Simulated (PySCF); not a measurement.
In(F)2(Cl)(SH2) (ClF2H2InS), SMILES S.[F][In]([Cl])[F] (of its parts, which are bonded in the computed structure), neutral, multiplicity 1.

Geometry optimised at PBE0-D3(BJ)/def2-SVP. The structure was generated by enumeration; whether it is a known compound was not checked. The def2 effective core potentials stand for the cores of In; spin–orbit coupling is left out.

The numbers are results of PySCF with PBE/def2-TZVP, not measurements.

Symmetry labels are those of the subgroup Cs that the program uses (full group Cs).

Question: List the valence orbital energies around the gap with their symmetry. (The exact figures need the calculation; the answer reports its results.)

Answer: 
| orbital | symmetry | energy (eV) |
|---|---|---|
| HOMO−7 | A' | -9.38 |
| HOMO−6 | A' | -9.23 |
| HOMO−5 | A" | -8.50 |
| HOMO−4 | A" | -8.41 |
| HOMO−3 | A' | -8.37 |
| HOMO−2 | A' | -8.14 |
| HOMO−1 | A' | -7.83 |
| HOMO | A" | -7.77 |
| LUMO | A' | -3.22 |
| LUMO+1 | A" | -1.92 |
| LUMO+2 | A' | -1.26 |
| LUMO+3 | A' | -0.93 |
